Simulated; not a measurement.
Computed with an electronic-structure code on PBE0-D4/def2-TZVP structures; ΔE is electronic, products minus reactants. CCSD(T)/CBS is the MP2 limit (def2-TZVPP, def2-QZVPP) plus CCSD(T) − MP2 in def2-TZVPP, frozen cores. DFT in def2-TZVPP. B3LYP here is the variant with VWN-RPA as its local correlation; programs differ in this. def2 core potentials past Kr. For Sn outer-core shells are correlated without core-valence functions, which leaves a few kJ/mol of doubt a bond. One conformer a species, not always the lowest.

`CC[SiH2][SnH3]` + `N#CCF` → `CC[SiH2]C#N` + `F[CH2][SnH3]`  (formal exchange of groups at the Si–Sn bond)

`CC[SiH2][SnH3]`:

Cartesian coordinates in Å:
```
C -1.880 -0.258 0.187
C -0.728 -1.249 0.055
Si 0.928 -0.567 0.637
Sn 1.609 1.518 -0.693
H -1.711 0.638 -0.416
H -2.008 0.069 1.222
H -2.825 -0.698 -0.139
H -0.934 -2.155 0.635
H -0.617 -1.572 -0.985
H 0.849 -0.199 2.079
H 1.997 -1.594 0.488
H 1.639 1.188 -2.372
H 3.163 2.069 -0.246
H 0.516 2.811 -0.452
```

`N#CCF`:

```xyz
6

N     1.327   -1.077    1.276
C     0.613   -0.492    0.592
C    -0.289    0.281   -0.257
F    -0.792   -0.497   -1.265
H     0.257    1.123   -0.693
H    -1.116    0.663    0.348
```

`CC[SiH2]C#N`:

```xyz
12

C    -0.581   -0.923   -1.096
C    -0.888    0.287   -0.216
Si    0.296    0.492    1.210
C     2.012    0.657    0.520
N     3.061    0.752    0.055
H    -1.301   -1.007   -1.912
H    -0.620   -1.853   -0.524
H     0.414   -0.850   -1.539
H    -1.897    0.216    0.205
H    -0.868    1.210   -0.805
H     0.328   -0.697    2.096
H     0.044    1.717    2.006
```

`F[CH2][SnH3]`:

Z-matrix (Å, degrees):
```
C
Sn 1 2.169
F 1 1.386 2 110.1
H 1 1.093 2 110.6 3 119.7
H 1 1.093 2 110.6 3 -119.7
H 2 1.709 1 108.5 3 180.0
H 2 1.705 1 109.3 3 -60.4
H 2 1.705 1 109.3 3 60.3
```

| level | ΔE (eV) |
| --- | --- |
| PBE-D4 | 0.04 |
| PBE0 | 0.03 |
| B3LYP | -0.10 |
| MP2/def2-TZVPP | -0.12 |

Task: What does CCSD(T)/CBS give? (Estimate.)

Result: The calculation gave: -0.11 eV. The listed levels differ from it by 0.15, 0.14, 0.01, -0.01 eV.

Largest T1 diagnostic among the species: 0.013.

The D4 term adds +0.03 eV with B3LYP and +0.02 eV with PBE0; it sums over pairs of atoms, weighted by their polarisabilities, and B3LYP, whose exchange is more repulsive, gets the larger term.

CCSD(T)/CBS has its own doubt, a few kJ/mol and more with outer-core shells, so smaller differences from it don't rank the levels.

Wall-clock times of runs on species here (6 to 14 atoms): PBE0-D4/def2-TZVPP single point (4 runs), 1.1 to 2.1 s each on 2 to 4 threads, plus one NVIDIA H100 GPU for one of the runs; MP2/def2-QZVPP single point (4 runs), 3.3 to 18 s each on 2 to 4 threads, plus one NVIDIA H100 GPU for one of the runs; PBE0-D4/def2-TZVP relaxation (4 runs), 10 to 17 s each on 2 to 4 threads, plus one NVIDIA H100 GPU for one of the runs; PBE0-D4/def2-TZVP vibrational analysis (3 runs), 23 s to 2.6 min each on 2 to 4 threads. They ran on various AMD EPYC, Arm Neoverse and Intel Xeon processors (where recorded). Some hosts and some GPUs were shared, so the times are rough. The program was a development build.
